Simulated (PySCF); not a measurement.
**How methods differ on the ionisation energy of Hs⁸⁵⁺**

Hs⁸⁵⁺ [Ar] 3d5 (6S) → Hs⁸⁶⁺ [Ar] 3d4 (5D), as a difference of total energies. All numbers are calculated (PySCF 2.14, scalar relativity by spin-free X2C-1e, in an uncontracted even-tempered set (16 s from 32 bohr⁻², ratio 2.5; 13 p from 42 bohr⁻², ratio 2.5; 7 d from 42 bohr⁻², ratio 2.5; 4 f from 160 bohr⁻², ratio 2.7; 3 g from 230 bohr⁻², ratio 2.7)). Correlated levels: outer shells: [Ne] frozen; virtual orbitals above 40 to 60 times the deepest correlated orbital energy dropped. The calculations carry no spin-orbit coupling.

| method | ionisation energy (eV) |
| --- | --- |
| UHF | 12475.3 |
| LDA | 12466.4 |
| PBE | 12466.2 |
| PBE0 | 12469.0 |
| r2SCAN | 12470.6 |
| BP86 | 12466.6 |
| BHandHLYP | 12471.5 |
| MP2 (outer shells) | 12475.7 |
| SCS-MP2 (outer shells) | 12475.1 |

Spin-orbit coupling is strong in these open shells (close to jj coupling). The scalar numbers leave it out and a first-order estimate fails, so it can dominate the gap to the real levels.

Breit and QED terms and the two-electron picture change are absent.

For comparison: 12250 ± 220 eV (theoretical estimate listed by NIST; NIST Atomic Spectra Database, ionization energies).
